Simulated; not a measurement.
# Two structures, one formula

The two ends of one reaction step of C₂H₈BNS, closed shell (PBE0-D4/def2-TZVP).

A:

```xyz
13
angstrom
B -0.8210 0.5670 0.0913
S 2.1980 -0.6738 -1.8223
N -0.4200 -0.4190 0.7274
C -0.0094 -1.5295 1.4810
H 1.1830 -0.5338 -0.9450
C -1.2823 1.7802 -0.7266
H 3.0204 0.0782 -1.0757
H 0.2603 -1.2387 2.5014
H 0.8653 -2.0131 1.0321
H -0.8039 -2.2797 1.5470
H -1.2564 2.6929 -0.1274
H -0.6311 1.9250 -1.5921
H -2.3028 1.6442 -1.0911
```

B:

```csv
atom,x (Å),y (Å),z (Å)
B1,0.5212,0.2728,-0.4721
S2,1.9984,0.6205,-1.5103
N3,0.5996,-0.8829,0.3097
C4,-0.3827,-1.4224,1.2178
H5,1.4394,-1.4385,0.2577
C6,-0.7102,1.2497,-0.5108
H7,1.5384,1.7495,-2.0666
H8,0.0034,-1.4780,2.2408
H9,-0.6962,-2.4278,0.9188
H10,-1.2674,-0.7887,1.2304
H11,-0.4007,2.2618,-0.2333
H12,-1.1082,1.3170,-1.5279
H13,-1.5347,0.9669,0.1461
```

Computed with an electronic-structure code (basis: def2-TZVPP); correlated methods freeze the cores. B3LYP uses VWN-RPA correlation.

(1) Which structure is lower at CCSD(T), and by how much? (An estimate is asked for; the value comes from the calculation.)

No T1 diagnostic of these runs exceeds 0.012.

## Answers

(1) Computed: B, by 1.752 eV (electronic energy, against the other). By their contacts, A is a complex of C₂H₆BN ([CH3][B][N][CH3]) + H₂S and B is C₂H₈BNS ([CH3][NH][B]([CH3])[SH]).

All methods give the same order:

```tsv
method	E(B) − E(A) (eV)
SPW92	-1.978
PBE-D4	-1.745
BLYP-D4	-1.525
r2SCAN-D4	-1.827
B97M-V	-1.777
PBE0-D4	-1.883
B3LYP-D4	-1.654
r2SCAN0-D4	-1.917
BHLYP-D4	-1.801
CAM-B3LYP-D4	-1.722
wB97X-V	-1.856
wB97M-V	-1.778
B2PLYP	-1.648
PBE-QIDH	-1.919
RPA on PBE	-1.723
HF	-1.717
MP2	-1.751
CCSD	-1.760
CCSD(T)	-1.752
```

Labels in which every atom is bracketed show which atoms are joined, not bond orders.

For scale, one of the runs: CCSD(T)/def2-TZVPP, 278 basis functions, launched by `dft run in.yaml --threads 8 --pin off --events-out ev --progress --plain --max-ram 19148MiB`. Hardware: 8 CPU threads of a Oxide Virtual Turin-like, shared host. Wall time 79 s; peak host memory 7.9 GiB.
